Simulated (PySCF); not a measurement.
# Potential energy of AtBr along the bond

Set-up: basis At cc-pVDZ-PP with ECP60, Br cc-pVDZ-PP with ECP10; scalar-relativistic core potentials; PySCF 2.14. Energies in eV from At + Br in their ground configurations at the same level. State: ¹Σ⁺ (singlet), closed shell.

```csv
R (Å),r²SCAN,M06-L
2.233,-0.640,-0.542
2.337,-1.397,-1.332
2.441,-1.803,-1.772
2.519,-1.946,-1.941
2.597,-1.991,-2.011
2.675,-1.963,-2.011
2.779,-1.849,-1.934
2.909,-1.629,-1.762
3.064,-1.312,-1.498
3.272,-0.874,-1.116
```

**Question.** Put a parabola through the three lowest points of the r²SCAN curve and estimate Re, k and ωe (reduced mass 57.36 u; 1 eV/Å² = 0.16022 mdyn/Å; ωe = 1302.8·√(k/μ) cm⁻¹).

**Answer.** Through R = 2.519, 2.597, 2.675 Å the second-order coefficient is 6.00 eV/Å², so Re ≈ 2.606 Å, k ≈ 1.92 mdyn/Å and ωe ≈ 239 cm⁻¹. A polynomial fit of higher order to the unrounded r²SCAN energies gives Re = 2.602 Å, k = 1.85 mdyn/Å, ωe = 234 cm⁻¹; anharmonicity and rounding make the difference.

The higher-order fit for each curve: r²SCAN: Re = 2.602 Å, ωe = 234 cm⁻¹, De = 1.99 eV; M06-L: Re = 2.634 Å, ωe = 217 cm⁻¹, De = 2.02 eV.

These are scalar-relativistic numbers at best; spin–orbit coupling would shift them, the dissociation energy most.
